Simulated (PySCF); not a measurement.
States of one metal complex from SC-NEVPT2 in the d shell, PySCF, above the ground state:

```json
{"2S+1": "4", "degeneracy": "1", "energy / cm⁻¹": "0", "f (electric dipole)": "–"}
{"2S+1": "4", "degeneracy": "2", "energy / cm⁻¹": "8468", "f (electric dipole)": "7.6e-05"}
{"2S+1": "4", "degeneracy": "1", "energy / cm⁻¹": "15011", "f (electric dipole)": "0"}
{"2S+1": "2", "degeneracy": "1", "energy / cm⁻¹": "16336", "f (electric dipole)": "–"}
{"2S+1": "4", "degeneracy": "1", "energy / cm⁻¹": "16506", "f (electric dipole)": "0"}
{"2S+1": "2", "degeneracy": "1", "energy / cm⁻¹": "16750", "f (electric dipole)": "–"}
{"2S+1": "2", "degeneracy": "2", "energy / cm⁻¹": "17486", "f (electric dipole)": "–"}
{"2S+1": "2", "degeneracy": "1", "energy / cm⁻¹": "17604", "f (electric dipole)": "–"}
{"2S+1": "4", "degeneracy": "2", "energy / cm⁻¹": "21059", "f (electric dipole)": "4.7e-04"}
{"2S+1": "2", "degeneracy": "2", "energy / cm⁻¹": "22543", "f (electric dipole)": "–"}
{"2S+1": "2", "degeneracy": "1", "energy / cm⁻¹": "22630", "f (electric dipole)": "–"}
{"2S+1": "2", "degeneracy": "1", "energy / cm⁻¹": "23296", "f (electric dipole)": "–"}
```

Question: Which of these complexes, all computed at model or optimised geometries, gave the data?
A. cis-[Cr(NCS)2(H2O)4]+ (d3, octahedral)
B. [Cr(NCH)3]3+ (d3, trigonal planar)
C. [CrCl5]2- (d3, square pyramidal)
D. [Co(NCH)6]2+ (d7, octahedral)

Answer: C. [CrCl5]2- (d3, square pyramidal) has 4B1, then 4E at 8468, 4A2 at 15011 cm⁻¹ (NEVPT2). The others: [Cr(NCH)3]3+ (d3, trigonal planar) has 4A2', then 4E' at 3737, 4A1'' at 4945 cm⁻¹ (NEVPT2); cis-[Cr(NCS)2(H2O)4]+ (d3, octahedral) has 4A2g-like, then 4T2g-like at 16146, 2Eg-like at 16532 cm⁻¹ (NEVPT2); [Co(NCH)6]2+ (d7, octahedral) has 4T1g-like, then 2Eg-like at 9029, 2Eg-like at 9067 cm⁻¹ (NEVPT2).

On [CrCl5]2-: No frequencies were computed for the optimised geometry. Charge-transfer states lie outside this active space and may come lower than some of these levels. NEVPT2 lifts 4E from 6894 to 8468 cm⁻¹; on the d shell alone such lifts tend to overshoot. NEVPT2 on the d shell alone tends to put d–d bands too high for such charged or covalently bound ions.

Timing: 4 timed runs behind this (inputs of 6 to 19 atoms) needed 9.4 to 69 s of wall time each, on one thread of various AMD EPYC and Arm Neoverse processors. The hosts were shared with other jobs.
